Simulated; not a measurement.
Tm2+, configuration [Kr] 4d10 4f13 5s2 5p5.75 5f0.25 (fractional occupations, a model configuration).

Calculated with a radial shooting solver on a logarithmic mesh with Libxc functionals: scalar-relativistic Kohn-Sham, LDA (Slater exchange, VWN5 correlation), spin-polarised, spherical densities, point nucleus; open shells are filled with parallel spins first (spin-orbit coupling, left out, can overturn this in heavy ions).

Energy parts (hartree):
| part | energy |
|---|---|
| total | -13558.0160 |
| kinetic | 14735.0311 |
| electron-nucleus | -33292.2668 |
| Hartree | 5275.5293 |
| exchange-correlation | -276.3096 |

Orbitals (lengths in bohr, moments of r in powers of bohr; r(max) is where P^2 peaks):
| orbital | occ. | eigenvalue (hartree) | r(max) |
|---|---|---|---|
| 1s up | 1 | -2177.630 | 0.01262 |
| 1s down | 1 | -2177.629 | 0.01262 |
| 2s up | 1 | -367.9595 | 0.07194 |
| 2s down | 1 | -367.9583 | 0.07194 |
| 2p up | 3 | -325.0799 | 0.05856 |
| 2p down | 3 | -325.0788 | 0.05856 |
| 3s up | 1 | -83.16192 | 0.2034 |
| 3s down | 1 | -83.14495 | 0.2034 |
| 3p up | 3 | -70.17940 | 0.2003 |
| 3p down | 3 | -70.16244 | 0.2003 |
| 3d up | 5 | -54.12246 | 0.1632 |
| 3d down | 5 | -54.10914 | 0.1632 |
| 4s up | 1 | -16.87364 | 0.4644 |
| 4s down | 1 | -16.84009 | 0.4644 |
| 4p up | 3 | -12.60632 | 0.4858 |
| 4p down | 3 | -12.57329 | 0.4858 |
| 4d up | 5 | -6.94016 | 0.5012 |
| 4d down | 5 | -6.90769 | 0.5012 |
| 5s up | 1 | -2.60919 | 1.089 |
| 5s down | 1 | -2.58761 | 1.090 |
| 5p up | 3 | -1.62541 | 1.249 |
| 5p down | 2.75 | -1.60773 | 1.251 |
| 4f up | 7 | -0.76030 | 0.4952 |
| 4f down | 6 | -0.73040 | 0.4955 |
| 5f up | 0.25 | -0.18650 | 6.251 |
| 5f down | 0 | -0.17968 | 6.335 |

The highest occupied level is 5f up at -5.075 eV. Spin moment in Bohr magnetons: 1.5. Summed over all electrons, <r^2> = 48.69 bohr^2, which gives a Langevin (diamagnetic) susceptibility term of -38.6 x 10^-6 cm^3/mol. The density falls to 0.001 e/bohr^3 at r = 3.30 bohr.

Time and hardware: the calculation behind this took 0.27 s (wall time) on one thread (processor not recorded).
